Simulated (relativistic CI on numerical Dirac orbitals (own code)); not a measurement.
## Slater and spin-orbit integrals, Ds45+

These numbers are calculated, not measured: Dirac-Coulomb-Breit CI, separate exchange-only KLI orbitals for each configuration, model QED, unscaled Slater integrals (own radial code, finite nucleus).

Slater integrals F^k, G^k are unscaled and averaged over j, outside the closed core [Kr] 4d10; ζ comes from projecting the Hamiltonian with its Breit term on Σ l·s of the shell.

- 4f14 5s2 5p3: F^2(5p,5p) = 214230, ζ(5p) = 1.2762e+06 cm⁻¹; <r>(5p) = 0.4805, <r^2>(5p) = 0.2594 (bohr units).
- 4f14 5s 5p4: F^2(5p,5p) = 214260, G^1(5s,5p) = 266870, ζ(5p) = 1.2729e+06 cm⁻¹; <r>(5s) = 0.4388, <r^2>(5s) = 0.2151, <r>(5p) = 0.4804, <r^2>(5p) = 0.2593 (bohr units).
- 4f14 5s2 5p2 5d: F^2(5p,5p) = 214240, ζ(5p) = 1.2777e+06, F^2(5p,5d) = 204230, G^1(5p,5d) = 250440, G^3(5p,5d) = 160620, ζ(5d) = 129460 cm⁻¹; <r>(5p) = 0.4804, <r^2>(5p) = 0.2593, <r>(5d) = 0.5153, <r^2>(5d) = 0.2992 (bohr units).

Averages of the first 10 configurations, taken without configuration mixing, which lowers the lowest level and can move excited configurations by several eV; other configurations of the list can lie among them:

```
  Configuration  Parity  States  Average energy above the lowest level (eV)
   4f14 5s2 5p3     odd      20                                       237.9
    4f14 5s 5p4    even      30                                       508.6
4f14 5s2 5p2 5d    even     150                                       507.6
       4f14 5p5     odd       6                                       788.8
4f14 5s2 5p 5d2     odd     270                                       780.0
4f14 5s2 5p2 5f     odd     210                                       733.2
 4f14 5s 5p3 5d     odd     400                                       774.4
4f14 5s2 5p2 5g    even     270                                       933.2
4f14 5s2 5p 5f2     odd     546                                      1229.1
 4f14 5s 5p3 5f    even     560                                      1000.6
```

Run time: the calculation behind this took 2 s of wall time on one thread (processor not recorded).
